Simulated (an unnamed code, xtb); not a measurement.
## Relative energy of two structures of CHF2MgSi−

Structure X: a singlet given by its coordinates. Structure Y: a singlet given by its coordinates. Both are isolated ions in the gas phase, relaxed with PBE0-D3(BJ)/def2-SVPD.

X (Å):

```json
{"atom": "C", "x (Å)": "0.2119", "y (Å)": "-1.8891", "z (Å)": "-1.0205"}
{"atom": "F", "x (Å)": "0.8503", "y (Å)": "1.7097", "z (Å)": "-0.6173"}
{"atom": "F", "x (Å)": "-1.5332", "y (Å)": "0.5219", "z (Å)": "-2.4174"}
{"atom": "Mg", "x (Å)": "-0.0960", "y (Å)": "0.3157", "z (Å)": "-1.3101"}
{"atom": "Si", "x (Å)": "1.5285", "y (Å)": "-1.7881", "z (Å)": "-0.0168"}
{"atom": "H", "x (Å)": "-0.6268", "y (Å)": "-2.1840", "z (Å)": "-1.6545"}
```

Close contacts (Å): C1–Mg4 2.24, C1–Si5 1.66, F2–Mg4 1.82, F3–Mg4 1.83, Mg4–Si5 2.96, C1–H6 1.09.

Y (Å):

```yaml
atoms:
  - { symbol: C, position_ang: [0.3302, -0.4777, -0.6860] }
  - { symbol: F, position_ang: [-0.5520, 3.0953, 3.1526] }
  - { symbol: F, position_ang: [2.6593, 2.8592, 2.7372] }
  - { symbol: Mg, position_ang: [0.9401, 2.4354, 2.3749] }
  - { symbol: Si, position_ang: [0.5620, 0.6320, 0.4783] }
  - { symbol: H, position_ang: [0.1755, -1.2177, -1.4628] }
```

Close contacts (Å): C1–Si5 1.63, F2–Mg4 1.81, F3–Mg4 1.81, Mg4–Si5 2.64, C1–H6 1.08.

Q: Estimate E(Y) − E(X) at the level CCSD(T)/def2-SVPD + ΔMP2/def2-TZVPPD.

A: Calculated at CCSD(T)/def2-SVPD + ΔMP2/def2-TZVPPD: E(Y) − E(X) = +16.6 kcal/mol, so structure X lies lower.

Level by level:

```tsv
level	geometry	E(Y) − E(X) (kcal/mol)	departure from the last row (kcal/mol)	job, with rough time for the two
PBE0-D3(BJ)/def2-SVPD	PBE0-D3(BJ)/def2-SVPD	+18.4	+1.7	optimisation, 2 min
HF/def2-SVPD	PBE0-D3(BJ)/def2-SVPD	+19.8	+3.2	part of the CCSD(T) run
MP2/def2-SVPD	PBE0-D3(BJ)/def2-SVPD	+15.8	−0.8	part of the CCSD(T) run
CCSD(T)/def2-SVPD	PBE0-D3(BJ)/def2-SVPD	+17.1	+0.5	single point
CCSD(T)/def2-SVPD + ΔMP2/def2-TZVPPD	PBE0-D3(BJ)/def2-SVPD	+16.6		single point, 82 s
```

The levels shown agree on the order. The largest departure from CCSD(T)/def2-SVPD + ΔMP2/def2-TZVPPD is that of HF/def2-SVPD, 3.2 kcal/mol. Levels run at GFN2-xTB geometries aren't shown. The last row adds to CCSD(T) the change of the MP2 difference between the two basis sets, here −0.5 kcal/mol.

With harmonic frequencies from PBE0-D3(BJ)/def2-SVPD (ideal gas, rigid rotor, one conformer each, 400 K, 1 atm): on the last row, ΔE + ΔZPE = +16.4 kcal/mol. A mode under 50 cm⁻¹ makes harmonic enthalpies and free energies unreliable, so none is given.

The correlated steps freeze 9 core orbitals; the last core shell of Mg is correlated, in a basis made for valence electrons. Run with the unnamed code; the last row on 2 threads of Intel(R) Xeon(R) Processor @ 2.50GHz (Skylake/Cascade Lake) on a shared host.
